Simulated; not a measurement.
Results of a calculation; reference values are marked as such.
Species: Md20+. Configuration: [Hg] 5f1 (the NIST ground configuration). Level of theory: non-relativistic Kohn-Sham, TPSS, spin-polarised, spherical densities, point nucleus; open shells are filled with parallel spins first (spin-orbit coupling, left out, can overturn this in heavy ions); meta-GGA in the generalised Kohn-Sham scheme; relativity is left out, which matters for an element this heavy (a radial shooting solver on a logarithmic mesh with Libxc functionals).

Unscreened Slater integrals over Kohn-Sham orbitals (cm^-1). They are taken over the spin-up orbitals.

F0(6s,6s): 174500
F0(6s,5f): 200410
G3(6s,5f): 31292
F0(6s,5d): 204970
G2(6s,5d): 23429
F0(6s,5p): 207150
G1(6s,5p): 19100
F0(5f,5f): 262460
F2(5f,5f): 137240
F4(5f,5f): 93244
F6(5f,5f): 70065
F0(5f,5d): 274620
F2(5f,5d): 143530
F4(5f,5d): 97714
G1(5f,5d): 178290
G3(5f,5d): 114130
G5(5f,5d): 83121
F0(5f,5p): 280730
F2(5f,5p): 146050
G2(5f,5p): 137730
G4(5f,5p): 96076
F0(5d,5d): 289230
F2(5d,5d): 154330
F4(5d,5d): 106560
F0(5d,5p): 296500
F2(5d,5p): 158840
G1(5d,5p): 201710
G3(5d,5p): 129010
F0(5p,5p): 304560
F2(5p,5p): 165000

Derived for the open shells (J is the average intra-shell exchange parameter used in DFT+U). 5f: F4/F2 = 0.679, F6/F2 = 0.511, J = (286 F2 + 195 F4 + 250 F6)/6435 = 11650 cm^-1.

Timing: the calculation behind this took 0.25 s (wall time) on one thread (processor not recorded).
